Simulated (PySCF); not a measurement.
## Structure elucidation problem

An unknown has the formula C$_{5}$H$_{5}$NO$_{2}$Si. Its calculated NMR data are:

1H NMR (500 MHz, computed): δ 12.48 (t, 1H), 7.78 (d, 1H), 5.98 (d, 1H), 4.60 (d, 2H).

13C{1H} NMR (computed): δ 244.2 (CH), 227.3 (C), 150.7 (CH), 122.6 (C), 113.4 (CH).

Computed data (PySCF 2.14): shielding tensors at PBE0/pcSseg-1 (GIAO), GFN2-xTB structure. Relativity neglected, a single conformation, equivalent nuclei averaged, in vacuum.

Shifts are taken against calculated references (same method and geometry level): TMS for 1H (σref 31.72) and 13C (σref 186.93).

Question: Which candidate is it?
A. C#C/C=C(\C#N)O[SiH2]O
B. N#C/C=C/C(=O)[SiH2]C=O
C. C#C/C=C(/C#N)O[SiH2]O
D. N#C[SiH2]C1=CCOC1=O
E. N#C[Si@H]1C=C(OC=O)C1

Answer: B. 

1. Rings plus π bonds: 5 (no ring in the answer).
2. 5 carbon signals for 5 carbons: no two carbons are equivalent.
3. Carbon types of the structure: 2 × C, 3 × CH, leaving 2 H on heteroatoms.
4. δC 244.2, 227.3: carbonyl carbon.
5. δC 150.7: α carbon of a C=C–C=O unit; as expected for a trigonal carbon in a double bond.
6. δC 122.6: nitrile carbon; this is the usual window of a C≡N carbon, which has no attached hydrogen.
7. δC 113.4: β carbon of a C=C–C=O unit.
8. δH 12.48: hydrogen on a carbonyl carbon.

The others: C#C/C=C(/C#N)O[SiH2]O would give 3 signals for carbon-bound and other non-exchanging H, not 4; N#C[Si@H]1C=C(OC=O)C1 would give 5 signals for carbon-bound and other non-exchanging H, not 4; C#C/C=C(\C#N)O[SiH2]O would give 3 signals for carbon-bound and other non-exchanging H, not 4; N#C[SiH2]C1=CCOC1=O would give 3 signals for carbon-bound and other non-exchanging H, not 4.

Shifts are as computed. Against solution values, carbons near 30 ppm lie about +3 ppm off and those near 130 ppm about +5 ppm. Of 1211 compounds with measured shifts, 218 miss one by over three times the rms of a fit or turn the order of signals round; such compounds aren't used in these exercises. No couplings were computed; multiplicities are counted from neighbouring protons, with m where these are inequivalent, close in shift, in a saturated or five-membered ring or joined by F or P, and br s for small geminal =CH2 splittings.

Time and hardware: 5 timed runs behind this (PBE0/pcSseg-1 NMR shielding; inputs of 14 atoms) took 20 to 37 s of wall time each (median 26 s), on one thread of various Arm Neoverse and Intel Xeon processors. The hosts were shared with other jobs.
